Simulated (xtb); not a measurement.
xtb was given this input. It sets CH3Si+ to a quintet (four unpaired electrons), an excited state, since the ground state is a singlet. The geometry isn't relaxed for this state, and electronic smearing leaves some levels fractionally filled:
```
$ xtb mol.xyz --gfn 1 --chrg 1 --uhf 4 --json

# file mol.xyz
5

C     -1.08417464     0.00728085    -0.00679304
Si     0.78388073    -0.00526421     0.00491151
H     -1.48875612    -0.60148259    -0.82507737
H     -1.48220116     1.02217807    -0.13099801
H     -1.49832506    -0.39068170     0.92807251
```

Task: What is the computed partial charges in atom order (GFN1-xTB in xtb)?

Result: C1 0.09, Si2 0.19, H3 0.24, H4 0.24, H5 0.24

Task: Estimate the total energy that GFN1-xTB returns for this input.

Result: -4.5913 Eh
